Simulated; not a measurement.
The numbers below are computed, except where a source is named.
All-electron atom: Am II in [Rn] 5f7 7s1. Level of theory: scalar-relativistic Kohn-Sham, BLYP, spin-unpolarised, spherical densities, point nucleus (a radial shooting solver on a logarithmic mesh with Libxc functionals).

Unscreened Slater integrals over Kohn-Sham orbitals (eV).

F0(5f,5f): 18.646
F2(5f,5f): 9.0000
F4(5f,5f): 5.7944
F6(5f,5f): 4.2256
F0(5f,7s): 8.2887
G3(5f,7s): 0.58480
F0(5f,6p): 15.517
F2(5f,6p): 6.9721
G2(5f,6p): 4.9252
G4(5f,6p): 3.5547
F0(5f,6s): 17.945
G3(5f,6s): 5.7985
F0(7s,7s): 6.6052
F0(7s,6p): 8.0830
G1(7s,6p): 0.83969
F0(7s,6s): 8.2781
G0(7s,6s): 0.31990
F0(6p,6p): 14.066
F2(6p,6p): 7.6564
F0(6p,6s): 15.489
G1(6p,6s): 9.4915
F0(6s,6s): 17.665

Derived for the open shells (J is the average intra-shell exchange parameter used in DFT+U). 5f: F4/F2 = 0.644, F6/F2 = 0.470, J = (286 F2 + 195 F4 + 250 F6)/6435 = 0.7398 eV.

Time and hardware: the run behind this took 0.22 s (wall time) on one thread (processor not recorded).
